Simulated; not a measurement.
Isoelectronic series with 49 electrons, all held in the configuration [Kr] 4d10 4f3, which need not be the ground one along the series. All-electron calculation, Dirac Kohn-Sham, BLYP, spin-unpolarised, spherical densities, finite nucleus; open shells are shared between the two j in proportion to 2j + 1; Fermi nuclear charge, rms radius of each element as measured or else 0.836 A^(1/3) + 0.57 fm. Program: a radial shooting solver on a logarithmic mesh with Libxc functionals. Total energies (hartree) and mean radii <r> (bohr) (* marks an orbital that is empty in some or all of the ions):

Lr54+: E (hartree) -35669.0868; 5p1/2* 0.4502; 5s1/2* 0.4496; 4f7/2 0.2550; 4f5/2 0.2511; 4d5/2 0.2781
Db56+: E (hartree) -37455.3892; 5p1/2* 0.4348; 5s1/2* 0.4347; 4f7/2 0.2477; 4f5/2 0.2438; 4d5/2 0.2706
Bh58+: E (hartree) -39309.8808; 5p1/2* 0.4201; 5s1/2* 0.4205; 4f7/2 0.2409; 4f5/2 0.2370; 4d5/2 0.2634
Mt60+: E (hartree) -41235.5802; 5p1/2* 0.4061; 5s1/2* 0.4070; 4f7/2 0.2344; 4f5/2 0.2304; 4d5/2 0.2567
Rg62+: E (hartree) -43237.5266; 5p1/2* 0.3927; 5s1/2* 0.3940; 4f7/2 0.2283; 4f5/2 0.2243; 4d5/2 0.2503
Mc66+: E (hartree) -47489.3139; 5p1/2* 0.3674; 5s1/2* 0.3695; 4f7/2 0.2170; 4f5/2 0.2129; 4d5/2 0.2383
Ts68+: E (hartree) -49750.3225; 5p1/2* 0.3555; 5s1/2* 0.3580; 4f7/2 0.2118; 4f5/2 0.2076; 4d5/2 0.2327

Time and hardware: 7 timed runs behind this needed 0.11 to 0.12 s of wall time each (median 0.11 s), on one thread (processor not recorded).
